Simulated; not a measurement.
Cartesian coordinates in Å:
```
F -1.208 2.431 -1.250
Si -0.160 1.538 -0.423
C -0.767 -0.219 -0.420
Sn 0.540 -1.518 0.649
F 1.922 -0.298 1.235
H -0.108 2.088 0.950
H 1.146 1.650 -1.111
H -0.851 -0.586 -1.446
H -1.756 -0.271 0.043
H 1.353 -2.661 -0.314
H -0.111 -2.154 2.088
```

The species carries charge 0 and has multiplicity 1. Sn takes the def2 core potential.

Task: List the PBE0/def2-TZVPP orbital energies in eV. (Best estimate.)

Result: Computed: Occupied: -1803.41, -673.56, -672.45, -278.64, -145.63, -140.66, -100.34, -100.26, -100.26, -95.35, -95.26, -95.24, -32.93, -31.69, -29.07, -29.07, -28.97, -28.96, -28.59, -20.03, -15.34, -14.59, -12.80, -12.71, -12.33, -12.10, -11.13, -10.98, -10.88, -9.80, -9.50, -9.32, -8.82. Lowest empty: -0.84, -0.18, 0.35, 0.83, 1.51, 1.53, 1.73, 2.31.
